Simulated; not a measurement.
Gd II, configuration [Xe] 4f7 5d1 6s1.

Method: scalar-relativistic Kohn-Sham, r2SCAN, spin-polarised, spherical densities, finite nucleus; open shells are filled with parallel spins first (spin-orbit coupling, left out, can overturn this in heavy ions); meta-GGA in the generalised Kohn-Sham scheme; Fermi nuclear charge, rms radius 5.1569 fm; computed with a radial shooting solver on a logarithmic mesh with Libxc functionals.

Energy parts (eV):
| part | energy |
|---|---|
| total | -306718.31 |
| kinetic | 329323.99 |
| electron-nucleus | -747803.21 |
| Hartree | 118547.52 |
| exchange-correlation | -6786.61 |

Orbitals (lengths in bohr, moments of r in powers of bohr; <r^-3> diverges for s and p1/2; r(max) is where P^2 peaks):
1s up: occ. 1; eigenvalue (eV) -50176.21; <r^2> 0.0006551; <r^4> 1.143e-06; r(max) 0.01392
1s down: occ. 1; eigenvalue (eV) -50176.20; <r^2> 0.0006551; <r^4> 1.143e-06; r(max) 0.01392
2s up: occ. 1; eigenvalue (eV) -8310.655; <r^2> 0.01027; <r^4> 0.0001817; r(max) 0.07897
2s down: occ. 1; eigenvalue (eV) -8310.617; <r^2> 0.01027; <r^4> 0.0001816; r(max) 0.07897
2p up: occ. 3; eigenvalue (eV) -7392.950; <r^2> 0.008285; <r^4> 0.0001359; r(max) 0.06395; <r^-3> 11430
2p down: occ. 3; eigenvalue (eV) -7392.907; <r^2> 0.008285; <r^4> 0.0001359; r(max) 0.06395; <r^-3> 11430
3s up: occ. 1; eigenvalue (eV) -1855.871; <r^2> 0.06811; <r^4> 0.007011; r(max) 0.2240
3s down: occ. 1; eigenvalue (eV) -1852.524; <r^2> 0.06796; <r^4> 0.006977; r(max) 0.2239
3p up: occ. 3; eigenvalue (eV) -1570.071; <r^2> 0.06838; <r^4> 0.007371; r(max) 0.2199; <r^-3> 2403
3p down: occ. 3; eigenvalue (eV) -1566.715; <r^2> 0.06819; <r^4> 0.007327; r(max) 0.2198; <r^-3> 2410
3d up: occ. 5; eigenvalue (eV) -1192.394; <r^2> 0.05760; <r^4> 0.005916; r(max) 0.1804; <r^-3> 322.6
3d down: occ. 5; eigenvalue (eV) -1189.764; <r^2> 0.05737; <r^4> 0.005864; r(max) 0.1802; <r^-3> 323.7
4s up: occ. 1; eigenvalue (eV) -385.3753; <r^2> 0.3452; <r^4> 0.1731; r(max) 0.5159
4s down: occ. 1; eigenvalue (eV) -377.3569; <r^2> 0.3452; <r^4> 0.1731; r(max) 0.5156
4p up: occ. 3; eigenvalue (eV) -290.7150; <r^2> 0.3895; <r^4> 0.2266; r(max) 0.5383; <r^-3> 532.0
4p down: occ. 3; eigenvalue (eV) -282.6679; <r^2> 0.3896; <r^4> 0.2271; r(max) 0.5379; <r^-3> 531.0
4d up: occ. 5; eigenvalue (eV) -159.2466; <r^2> 0.4693; <r^4> 0.3579; r(max) 0.5594; <r^-3> 60.09
4d down: occ. 5; eigenvalue (eV) -151.1329; <r^2> 0.4716; <r^4> 0.3643; r(max) 0.5589; <r^-3> 59.85
5s up: occ. 1; eigenvalue (eV) -58.8239; <r^2> 1.979; <r^4> 5.809; r(max) 1.192
5s down: occ. 1; eigenvalue (eV) -54.6586; <r^2> 2.076; <r^4> 6.405; r(max) 1.211
5p up: occ. 3; eigenvalue (eV) -35.4943; <r^2> 2.716; <r^4> 11.53; r(max) 1.346; <r^-3> 74.59
5p down: occ. 3; eigenvalue (eV) -32.2701; <r^2> 2.828; <r^4> 12.35; r(max) 1.373; <r^-3> 68.30
4f up: occ. 7; eigenvalue (eV) -17.2087; <r^2> 0.9375; <r^4> 2.428; r(max) 0.5672; <r^-3> 8.194
6s up: occ. 1; eigenvalue (eV) -10.0001; <r^2> 14.51; <r^4> 308.5; r(max) 3.205
4f down: occ. 0; eigenvalue (eV) -9.7637; <r^2> 1.101; <r^4> 3.865; r(max) 0.5703; <r^-3> 7.745
5d up: occ. 1; eigenvalue (eV) -8.9606; <r^2> 7.526; <r^4> 106.1; r(max) 1.891; <r^-3> 3.546
6p up: occ. 0; eigenvalue (eV) -5.9841; <r^2> 21.63; <r^4> 700.4; r(max) 3.880; <r^-3> 8.027

The highest occupied level is 5d up at -8.961 eV. The configuration is held as typed, so some empty levels lie below it. The electron density at the nucleus is 6.579e+05 e/bohr^3 (large components only). Spin moment in Bohr magnetons: 9. The spin density at the nucleus is 42.13 e/bohr^3 (1s 0.24, 2s -0.68, 3s -19.99, 4s 3.19, 5s 24.08, 6s 35.28). For comparison, the ionisation energy in NIST's Atomic Spectra Database is 12.08 eV (semi-empirical). In exact Kohn-Sham theory the highest level is minus the ionisation energy, but local and semilocal functionals leave it too shallow, through self-interaction and a potential that decays too fast; potentials with the right tail come closer. Summed over all electrons, <r^2> = 58.21 bohr^2, which gives a Langevin (diamagnetic) susceptibility term of -46.1 x 10^-6 cm^3/mol.

The calculation behind this took 0.25 s of wall time on one thread (processor not recorded).
